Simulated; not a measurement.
The input (input.yaml):

```yaml
crystal:
  periodic: [false, false, false]
  atoms:
    - { symbol: Al, position_ang: [-1.422545, 0.77368, -0.692948] }
    - { symbol: F, position_ang: [1.539794, 1.394678, -1.208281] }
    - { symbol: H, position_ang: [-1.526031, 0.132219, -2.136576] }
    - { symbol: H, position_ang: [-1.612475, 2.29152, -0.291514] }
    - { symbol: H, position_ang: [1.037727, -0.808882, 0.933532] }
    - { symbol: "N", position_ang: [-1.234586, -0.447739, 0.715495] }
    - { symbol: H, position_ang: [1.995773, 0.863567, -0.622642] }
    - { symbol: O, position_ang: [1.99258, -0.898957, 0.782422] }
    - { symbol: H, position_ang: [-1.447129, -1.434552, 0.60207] }
    - { symbol: H, position_ang: [-1.380243, -0.176847, 1.683845] }
    - { symbol: H, position_ang: [2.057036, -1.688887, 0.234598] }
basis:
  gaussian: { orbitals: def2-SVP }
hamiltonian:
  xc: pbe0
relax:
  f_tol: 0.03
  max_steps: 50
output:
  orbitals: {}
```

Run as:

```bash
$ dft run input.yaml --threads 2 --pin off --max-ram 3072MiB --backend cpu --events-out ev --progress --plain --runs-dir out
```

Hardware: 2 threads of Arm Neoverse V1, with other jobs on the host.

Question: Roughly how long does this run take, and how much memory?

Answer: 40 s, with a peak of 0.18 GiB, for 17 ionic steps.
